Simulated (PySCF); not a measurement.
# Rn(2+) (radon, charge +2) across methods

[Xe] 4f14 5d10 6s1 6p5, high-spin 3P determinant (an excited configuration). All numbers are calculated (PySCF 2.14, scalar relativity through the core potential, in aug-cc-pVQZ-PP with one added diffuse shell each of s, p, d, f, g type with ECP60MDF (8s8p6d4f3g, 117 functions)).

```tsv
method	E (hartree)	mean ε 6s α (eV)	mean ε 6p α (eV)	mean ε 6p β (eV)	Σ⟨r²⟩ (bohr²)	⟨S²⟩
wB97X-V	-286.9357	-47.307	-30.161	-28.213	50.92	2.003
PBE0	-286.9685	-44.525	-27.879	-25.889	50.93	2.004
revPBE	-287.0494	-42.042	-26.398	-24.913	50.86	2.004
M06	-286.9728	-43.816	-27.353	-25.516	51.15	2.002
LDA	-286.6166	-42.331	-26.549	-25.249	50.91	2.002
PBE	-286.9880	-42.076	-26.421	-24.980	50.90	2.003
r2SCAN	-287.0863	-43.078	-26.962	-25.095	50.89	2.008
UHF	-285.84651	-50.733	-31.318	-27.327	51.60	2.012
```

Energies and moments cover only the electrons outside the core potential. Spin-orbit coupling, absent here, splits the open shell strongly.
